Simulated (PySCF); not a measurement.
How the electrostatic solvation energy scales with the dielectric constant

System: C₃H₁₁OSi (SMILES C[Si](C)(C)[OH2+]), charge +1, singlet, geometry from GFN2-xTB. Level: M062X/6-31G (PySCF). Sums are taken with unrounded values, so a last digit can differ.

IEF-PCM at a fixed geometry gives E(solvent) - E(gas) = -59.31 kcal/mol in water (ε = 78.3553). Other solvents: acetonitrile (ε = 35.688), 2-propanol (ε = 19.264), dichloromethane (ε = 8.93).

Q: Estimate the other solvents by scaling with f(ε) = 1 - 1/ε (Born, for a charge).

A: f = 0.9872 for water; each estimate is -59.31 × f(ε)/0.9872.
| solvent | f(ε) | estimate (kcal/mol) | IEF-PCM run (kcal/mol) |
|---|---|---|---|
| acetonitrile | 0.9720 | -58.39 | -58.33 |
| 2-propanol | 0.9481 | -56.96 | -56.80 |
| dichloromethane | 0.8880 | -53.35 | -52.99 |
A sphere with this energy has the Born radius q²f/(2|ΔE|) = 2.76 Å. Cavity and dispersion terms are in neither column.
